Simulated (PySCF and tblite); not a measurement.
The numbers below are computed, except where a source is named.
C₆H₁₁Br, numbered as in [Br:1][CH:2]1[CH2:3][CH2:4][CH2:5][CH2:6][CH2:7]1.

Free energies: PBE0-D3(BJ)/pcSseg-1 (IEF-PCM, chloroform) on GFN2-xTB structures plus GFN2-xTB thermal terms, symmetry and mirror images included. Conformers within 2.5 kcal/mol (GFN2-xTB free energy) were kept, 4 at most. GIAO shieldings: PBE0/pcSseg-1 (IEF-PCM, chloroform). Shifts are against TMS (¹H), TMS (¹³C) at the same level. (PySCF 2.14, tblite 0.8.)

The 6-ring runs over atoms 2–3–4–5–6–7.

| conformer | shape | symmetry | E(GFN2) kcal/mol | E(DFT) kcal/mol |
| --- | --- | --- | --- | --- |
| 1 | 6-ring chair (all substituents equatorial) | Cs | 0.00 | 0.02 |
| 2 | 6-ring chair (Br1 axial) | Cs | 0.30 | 0.00 |

**Question.** How much do the weights at 298.15 K and the averaged shift of H2 depend on how the conformers are weighted?

**Answer.** 
```csv
weighting,1 (%),2 (%),δ (ppm),rms dipole (D)
"DFT energy with thermal terms, symmetry and mirror images (full scheme)",57,43,4.49,2.99
DFT energy with symmetry and mirror images,49,51,4.55,2.95
bare DFT energy,49,51,4.55,2.95
GFN2-xTB energy with symmetry and mirror images,62,38,4.45,3.00
GFN2-xTB free energy,70,30,4.39,3.03
leading conformer alone,100,0,4.17,3.14
equal weights,50,50,4.55,2.96
"full scheme, search stopped after three starts",0,100,4.92,2.77
```

The largest departure from the full scheme, 0.43 ppm, comes with: full scheme, search stopped after three starts.

Spin–orbit effects of the heavy atoms on shieldings are missing.

Time and hardware: the calculation behind this (18 atoms in its input) needed 75 s of wall time on one thread of Arm Neoverse V2. The host was shared with other jobs.
